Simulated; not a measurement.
Reactions of `OC(F)[SiH2][SiH3]`.

Computed with an electronic-structure code on PBE0-D4/def2-TZVP structures; ΔE is electronic, products minus reactants. CCSD(T)/CBS adds triple-zeta CCSD(T) − MP2 to the extrapolated MP2 energy (def2 sets, frozen cores). This one scheme is used for every species. Functionals use def2-TZVPP. For Se outer-core shells are correlated without core-valence functions, which leaves a few kJ/mol of doubt a bond. Scalar relativity is left out up to krypton. One conformer a species, not always the lowest.

| reaction | CCSD(T)/CBS(def2) (kcal/mol) |
| --- | --- |
| `OC(F)[SiH2][SiH3]` + CH₃NH₂ → `C[SiH3]` + `N[SiH2]C(O)F` | ? |
| `OC(F)[SiH2][SiH3]` + `OB[SiH3]` → `[SiH3]BO[SiH3]` + `OC(F)[SiH3]` | -19.0 |
| `OC(F)[SiH2][SiH3]` + `O=CO` → `O=CO[SiH2][SiH3]` + `OCF` | -25.9 |
| `OC(F)[SiH2][SiH3]` + `NB[SeH]` → `[SiH3]NB[SeH]` + `OC(F)[SiH3]` | ? |
| `OC(F)[SiH2][SiH3]` + `N[SiH2][SiH](O)S` → `O[SiH](S)[SiH2][SiH3]` + `N[SiH2]C(O)F` | -5.8 |
| `OC(F)[SiH2][SiH3]` + `CO[SiH](O)Cl` → `CO[SiH](Cl)O[SiH3]` + `OC(F)[SiH3]` | ? |
| `OC(F)[SiH2][SiH3]` + `BC(=C)CC` → `BC(=C)C[SiH3]` + `C[SiH2]C(O)F` | -9.9 |
| `OC(F)[SiH2][SiH3]` + `CC(F)S` → `CC(F)S[SiH3]` + `OC(F)[SiH3]` | -11.7 |
| `OC(F)[SiH2][SiH3]` + HCl → `[SiH3][SiH2]Cl` + `OCF` | -29.1 |
| `OC(F)[SiH2][SiH3]` + CH₃NH₂ → `CN[SiH2][SiH3]` + `OCF` | -16.7 |

Q: Fill in the missing values. (An estimate is asked.)

A: Computed: `OC(F)[SiH2][SiH3]` + CH₃NH₂ → `C[SiH3]` + `N[SiH2]C(O)F`: -33.5 kcal/mol; `OC(F)[SiH2][SiH3]` + `NB[SeH]` → `[SiH3]NB[SeH]` + `OC(F)[SiH3]`: -9.9 kcal/mol; `OC(F)[SiH2][SiH3]` + `CO[SiH](O)Cl` → `CO[SiH](Cl)O[SiH3]` + `OC(F)[SiH3]`: -24.5 kcal/mol.

Largest T1 diagnostic: 0.016, for `O=CO`.

Wall-clock times of runs on species here (2 to 14 atoms): PBE0-D4/def2-TZVPP single point (24 runs), 0.2 to 11 s each on 2 to 4 threads, plus one NVIDIA H100 GPU for one of the runs; CCSD(T)/def2-TZVPP single point (24 runs), 0.25 s to 9.7 min each on 2 to 4 threads, plus one NVIDIA H100 GPU for 2 of the runs. They ran on various AMD EPYC, Arm Neoverse and Intel Xeon processors (where recorded). Some hosts and some GPUs were shared, so the times are rough. The program was a development build.
